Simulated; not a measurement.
Q: Spin polarisation of the 4f11 shell in the erbium ion Er3+. Start: [Xe] 4f(up 5.5, down 5.5); electrons of 4f are moved from spin down to spin up, other shells keep equal spins. All-electron calculation, scalar-relativistic Kohn-Sham, LDA (Slater exchange, Perdew-Wang correlation), spin-polarised, spherical densities, finite nucleus; Fermi nuclear charge, rms radius of each element as measured or else 0.836 A^(1/3) + 0.57 fm. Program: a radial shooting solver on a logarithmic mesh with Libxc functionals. Estimate the energy gained and the exchange splitting at a moment of 3 Bohr magnetons.

A: At moment 3 the spin-polarisation energy is -1.747 eV and the 4f exchange splitting 2.328 eV, that is 0.776 eV per Bohr magneton; E = -I m^2/4 would give I = 0.777 eV.

Of two timed runs behind this, the shorter took 0.26 s of wall time and the longer 0.27 s, on one thread (processor not recorded).
